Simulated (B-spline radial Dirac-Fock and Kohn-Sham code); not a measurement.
6s photoionisation of Ac near threshold

System: neutral actinium, configuration [Rn] 6d1 7s2. The computed 6s threshold is 48.07 eV; without correlation, outer thresholds are uncertain by 1 to 2 eV. With an open shell the threshold is an average over the terms of the final ion.

The computed values come from a B-spline atomic structure program: independent-particle photoionisation in a Dirac-Hartree-Slater potential with a Latter tail, all multipoles, thresholds from Dirac-Fock ΔSCF. Interchannel coupling and autoionising resonances are not included, so magnitudes near threshold are approximate.

```csv
kinetic energy (eV),σ (Mb),β
1.5,0.298,-0.21
1.9,0.289,-0.23
2.3,0.278,-0.26
2.9,0.265,-0.29
3.7,0.250,-0.34
4.6,0.233,-0.39
5.7,0.214,-0.46
7.2,0.193,-0.54
9.0,0.171,-0.63
11.2,0.150,-0.73
14.0,0.130,-0.82
17.5,0.112,-0.89
21.9,0.0971,-0.90
27.4,0.0845,-0.83
34.2,0.0742,-0.67
42.8,0.0656,-0.43
53.5,0.0584,-0.14
66.9,0.0524,0.15
83.7,0.0466,0.43
104.7,0.0406,0.67
130.9,0.0348,0.88
163.6,0.0294,1.06
204.6,0.0241,1.20
255.8,0.0192,1.31
319.9,0.0150,1.40
400.0,0.0117,1.48
```

The cross section shows no minimum in this range. It is largest at the lowest energy, 0.298 Mb. β ranges from -0.90 (at 21.9 eV) to 1.48.
